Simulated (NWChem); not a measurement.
```json
[
 {"": "A", "SMILES": "[Zr]([F])([F])=[O]", "formula": "ZrOF2", "geometry optimised at": "PBE0/def2-SVP"},
 {"": "B", "SMILES": "[Pb]([NH2])[NH2]", "formula": "PbN2H4, singlet", "geometry optimised at": "PBE0/def2-SVP"},
 {"": "C", "SMILES": "FS(F)=O", "formula": "SOF2", "geometry optimised at": "PBE0/def2-SVP"},
 {"": "D", "SMILES": "N[Si]N", "formula": "SiN2H4, singlet", "geometry optimised at": "PBE0/def2-SVP"}
]
```

Task: Rank by static isotropic polarisability, lowest first, as NWChem gives it at CAM-B3LYP/def2-SVPD; def2 core potentials past Kr. Flexible species stand in one conformer each, which need not be the lowest.

Result: C (26.8 bohr³), A (35.1 bohr³), D (49.1 bohr³), B (63.1 bohr³)
